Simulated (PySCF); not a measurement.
H₄Cl₂Ga₂, singlet, geometry from GFN2-xTB (such geometries of metal compounds can be far from the true shape); SCAN/STO-3G in PySCF.

The PySCF input:
```python
from pyscf import gto, scf, dft

mol = gto.Mole()
mol.atom = '''
    Ga    1.62823657   -0.00036329   -0.00619101
    Ga   -1.62823657    0.00036329    0.00619101
    Cl    0.00032830    1.60113949   -0.00761274
    H     2.36593194    0.00596088    1.35574437
    H     2.35555095   -0.00701433   -1.37369677
    Cl   -0.00032830   -1.60113949    0.00761274
    H    -2.35555095    0.00701433    1.37369677
    H    -2.36593194   -0.00596088   -1.35574437
'''
mol.basis = 'sto-3g'
mol.verbose = 4
mol.build()

mf = dft.RKS(mol)
mf.xc = 'scan'
mf.kernel()
```

Task: Predict the main parts of the log of this PySCF run.

Result: 
```
PySCF version 2.14.0

[INPUT] verbose = 4
[INPUT] num. atoms = 8
[INPUT] num. electrons = 100
[INPUT] charge = 0
[INPUT] spin (= nelec alpha-beta = 2S) = 0
[INPUT] symmetry False subgroup None
[INPUT] Mole.unit = angstrom
[INPUT] Symbol           X                Y                Z      unit          X                Y                Z       unit  Magmom
[...]
nuclear repulsion = 773.893596473094
number of shells = 30
number of NR pGTOs = 174
number of NR cGTOs = 58
basis = sto-3g
ecp = {}

******** <class 'pyscf.dft.rks.RKS'> ********
method = RKS
initial guess = minao
damping factor = 0
level_shift factor = 0
DIIS = <class 'pyscf.scf.diis.CDIIS'>
diis_start_cycle = 1
diis_space = 8
diis_damp = 0
SCF conv_tol = 1e-09
SCF conv_tol_grad = None
SCF max_cycles = 50
direct_scf = True
direct_scf_tol = 1e-13
XC library pyscf.dft.libxc version 7.1.2
    S. Lehtola, C. Steigemann, M. J. T. Oliveira, and M. A. L. Marques,  SoftwareX 7, 1–5 (2018)
XC functionals = scan
    J. Sun, A. Ruzsinszky, and J. P. Perdew,  Phys. Rev. Lett. 115, 036402 (2015)
    J. Sun, A. Ruzsinszky, and J. P. Perdew,  Phys. Rev. Lett. 115, 036402 (2015)
radial grids:
    Treutler-Ahlrichs [JCP 102, 346 (1995); DOI:10.1063/1.469408] (M4) radial grids

becke partition: Becke, JCP 88, 2547 (1988); DOI:10.1063/1.454033
pruning grids: <function nwchem_prune>
grids dens level: 3
symmetrized grids: False
atomic radii adjust function: <function treutler_atomic_radii_adjust>
small_rho_cutoff = 0
Set gradient conv threshold to 3.16228e-05
Initial guess from minao.
tot grids = 118800
init E= -4713.17684303588
[...]
cycle= 1 E= -4717.62319945782  delta_E= -4.45  |g|= 0.543  |ddm|= 3.28
[...]
cycle= 2 E= -4683.62586606231  delta_E=   34  |g|= 9.77  |ddm|= 13.6
[...]
cycle= 3 E= -4705.52786426275  delta_E= -21.9  |g|= 6.33  |ddm|= 8.31
[...]
cycle= 4 E= -4706.66821957789  delta_E= -1.14  |g|= 5.96  |ddm|= 4.27

WARN: HOMO 0.127237421723053 == LUMO 0.12773242850668

cycle= 5 E= -4708.32793864776  delta_E= -1.66  |g|= 5.98  |ddm|=  3.6

WARN: HOMO 0.127072977403691 == LUMO 0.127137671372186

cycle= 6 E= -4708.31200008303  delta_E= 0.0159  |g|= 5.97  |ddm|= 0.0274

WARN: HOMO 0.133273103031748 == LUMO 0.133479797435442

cycle= 7 E= -4707.71278766307  delta_E= 0.599  |g|= 6.17  |ddm|= 3.24
[...]
cycle= 8 E= -4707.7647284315  delta_E= -0.0519  |g|= 6.03  |ddm|= 0.245
[...]
cycle= 9 E= -4708.90754297288  delta_E= -1.14  |g|= 5.86  |ddm|= 0.709
[...]
cycle= 10 E= -4715.18081908579  delta_E= -6.27  |g|= 2.01  |ddm|= 9.11
[...]
cycle= 11 E= -4710.91091265769  delta_E= 4.27  |g|= 3.92  |ddm|= 9.21
[...]
cycle= 12 E= -4717.62689872775  delta_E= -6.72  |g|= 0.529  |ddm|=  8.4
[...]
cycle= 13 E= -4714.52421181023  delta_E=  3.1  |g|= 3.89  |ddm|= 5.88
[...]
cycle= 14 E= -4716.71265257779  delta_E= -2.19  |g|= 2.02  |ddm|= 3.18
[...]
cycle= 15 E= -4707.7055189989  delta_E= 9.01  |g|= 6.51  |ddm|= 6.22
[...]
cycle= 16 E= -4707.11978665304  delta_E= 0.586  |g|=  6.7  |ddm|= 1.54
[...]
cycle= 17 E= -4704.77770400664  delta_E= 2.34  |g|= 6.79  |ddm|= 1.32

WARN: HOMO 0.0956808656163093 == LUMO 0.0958762879190695

cycle= 18 E= -4708.7138442942  delta_E= -3.94  |g|= 5.11  |ddm|= 3.38
[...]
cycle= 19 E= -4717.46316861369  delta_E= -8.75  |g|= 1.08  |ddm|= 8.28
[...]
cycle= 20 E= -4717.80098438274  delta_E= -0.338  |g|= 0.336  |ddm|= 1.78
[...]
cycle= 21 E= -4717.76731379195  delta_E= 0.0337  |g|= 0.45  |ddm|= 1.37
[...]
cycle= 22 E= -4717.83576935383  delta_E= -0.0685  |g|= 0.139  |ddm|= 1.06
[...]
cycle= 23 E= -4717.84107100942  delta_E= -0.0053  |g|= 0.0721  |ddm|= 0.386
[...]
cycle= 24 E= -4717.84307319351  delta_E= -0.002  |g|= 0.0182  |ddm|= 0.187
[...]
cycle= 25 E= -4717.84321162211  delta_E= -0.000138  |g|= 0.00159  |ddm|= 0.0419
[...]
cycle= 26 E= -4717.84321269368  delta_E= -1.07e-06  |g|= 0.000263  |ddm|= 0.00413
[...]
cycle= 27 E= -4717.84321271882  delta_E= -2.51e-08  |g|= 0.000119  |ddm|= 0.000882
[...]
cycle= 28 E= -4717.84321272501  delta_E= -6.19e-09  |g|= 1.84e-05  |ddm|= 0.000326
[...]
cycle= 29 E= -4717.84321272515  delta_E= -1.42e-10  |g|= 3.04e-06  |ddm|= 4.56e-05
[...]
Extra cycle  E= -4717.84321272492  delta_E= 2.29e-10  |g|= 2.38e-05  |ddm|= 5.9e-05
converged SCF energy = -4717.84321272492
```
